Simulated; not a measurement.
The numbers below are computed, except where a source is named.
Code: a radial shooting solver on a logarithmic mesh with Libxc functionals. Model: scalar-relativistic Kohn-Sham, LDA (Slater exchange, VWN5 correlation), spin-polarised, spherical densities, finite nucleus; open shells are filled with parallel spins first (spin-orbit coupling, left out, can overturn this in heavy ions); Fermi nuclear charge, rms radius of each element as measured or else 0.836 A^(1/3) + 0.57 fm. Response by self-consistent Sternheimer equations with the Hartree and adiabatic LDA kernel, the relativistic mass of each level held fixed and spin-orbit coupling left out. For heavy and open-shell atoms this level of theory can miss by tens of per cent. Rank Re2+, Pd+, Hs, Bh2+, Yb+, Pm, I3+, Db3+, Sn2+ (NIST ground configurations) by static dipole polarisability, largest first.

Answer. Pm 181.3, Yb+ 53.98, Hs 45.77, Bh2+ 19.39, Sn2+ 14.37, Re2+ 12.38, Pd+ 12.31, Db3+ 10.30, I3+ 9.846 bohr^3.

Cost: 9 timed runs behind this took 1 to 3.8 s of wall time each (median 1.6 s), on one thread (processor not recorded).
